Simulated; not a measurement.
The numbers below are computed, except where a source is named.
Cl II, configuration [Ne] 3s2 3p4. Code: a radial shooting solver on a logarithmic mesh with Libxc functionals. Model: non-relativistic Kohn-Sham, LDA (Slater exchange, Perdew-Wang correlation), spin-polarised, spherical densities, point nucleus; open shells are filled with parallel spins first.

Local quantities along the radius. ELF = 1/(1 + alpha^2) is the electron localisation function; alpha = (tau - tau_W)/tau_unif compares the Pauli kinetic energy density with that of the uniform gas (summed over spins).

| r (bohr) | ELF | alpha |
|---|---|---|
| 0.00539 | 1.000 | 0.01171 |
| 0.006908 | 1.000 | 0.01256 |
| 0.008781 | 1.000 | 0.01368 |
| 0.01116 | 1.000 | 0.01527 |
| 0.01419 | 1.000 | 0.01756 |
| 0.01804 | 1.000 | 0.02099 |
| 0.02312 | 0.999 | 0.02659 |
| 0.02939 | 0.999 | 0.03563 |
| 0.03736 | 0.997 | 0.05170 |
| 0.0475 | 0.993 | 0.08280 |
| 0.06038 | 0.978 | 0.1492 |
| 0.07737 | 0.911 | 0.3122 |
| 0.09836 | 0.675 | 0.6937 |
| 0.125 | 0.338 | 1.400 |
| 0.159 | 0.237 | 1.794 |
| 0.2021 | 0.396 | 1.234 |
| 0.259 | 0.695 | 0.6623 |
| 0.3292 | 0.837 | 0.4410 |
| 0.4185 | 0.857 | 0.4092 |
| 0.532 | 0.721 | 0.6215 |
| 0.6763 | 0.240 | 1.780 |
| 0.8597 | 0.112 | 2.820 |
| 1.102 | 0.540 | 0.9234 |
| 1.401 | 0.855 | 0.4116 |
| 1.78 | 0.864 | 0.3967 |
| 2.263 | 0.757 | 0.5669 |
| 2.877 | 0.465 | 1.073 |
| 3.687 | 0.112 | 2.809 |
| 4.687 | 0.010 | 10.02 |
| 5.959 | 0.000 | 54.07 |

On this mesh the ELF has minima near r = 0.16, 0.86 bohr, which separate the shells, and maxima near 0.37 (0.86), 1.6 (0.88).

Timing: the calculation behind this needed 0.13 s of wall time on one thread (processor not recorded).
